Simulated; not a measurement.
All-electron atom: Es XLVII in [Kr] 4d10 4f7.

Calculated with a radial shooting solver on a logarithmic mesh with Libxc functionals: Dirac Kohn-Sham, BLYP, spin-unpolarised, spherical densities, finite nucleus; open shells fill j = l - 1/2 first; Fermi nuclear charge, rms radius 5.85 fm (estimated from 0.836 A^(1/3) + 0.57 fm).

Energy parts (eV):
total: -888662.32
kinetic: 1144380.46
electron-nucleus: -2233498.75
Hartree: 213230.60
exchange-correlation: -12774.63

Orbitals (lengths in bohr, moments of r in powers of bohr; <r^-3> diverges for s and p1/2; r(max) is where P^2 peaks):
orbital,occ.,eigenvalue (eV),r(max),<r^-3>,<1/r>,<r>
1s1/2,2,-140592.7,0.007066,-,140.6,0.01220
2s1/2,2,-28614.77,0.04325,-,36.20,0.05030
2p1/2,2,-27772.13,0.03012,-,36.25,0.04023
2p3/2,4,-22218.16,0.04001,46330,24.83,0.05146
3s1/2,2,-8821.531,0.1224,-,13.10,0.1310
3p1/2,2,-8430.727,0.1127,-,13.03,0.1224
3p3/2,4,-7114.403,0.1319,12020,10.00,0.1421
3d3/2,4,-6501.680,0.1008,2152,9.894,0.1219
3d5/2,6,-6246.008,0.1058,1582,9.335,0.1276
4s1/2,2,-3628.087,0.2668,-,5.850,0.2745
4p1/2,2,-3447.383,0.2614,-,5.760,0.2703
4p3/2,4,-3055.692,0.2950,3694,4.729,0.3032
4d3/2,4,-2772.911,0.2796,649.1,4.587,0.2929
4d5/2,6,-2699.112,0.2886,466.9,4.393,0.3018
4f5/2,6,-2343.323,0.2352,126.8,4.198,0.2762
4f7/2,1,-2321.126,0.2389,118.1,4.127,0.2802

The highest occupied level is 4f7/2 at -2321.1 eV. For comparison, the ionisation energy in NIST's Atomic Spectra Database is 2300 eV (theoretical). In exact Kohn-Sham theory the highest level is minus the ionisation energy, but local and semilocal functionals leave it too shallow, through self-interaction and a potential that decays too fast; potentials with the right tail come closer. The electron density at the nucleus is 1.118e+07 e/bohr^3. The density falls to 0.001 e/bohr^3 at r = 0.90 bohr. Summed over all electrons, <r^2> = 2.760 bohr^2, which gives a Langevin (diamagnetic) susceptibility term of -2.19 x 10^-6 cm^3/mol.

Beside tabulated values, note that spin-unpolarised runs miss the spin-polarisation part of the exchange energy of open shells.

Run time: the run behind this needed 0.1 s on one thread (processor not recorded).
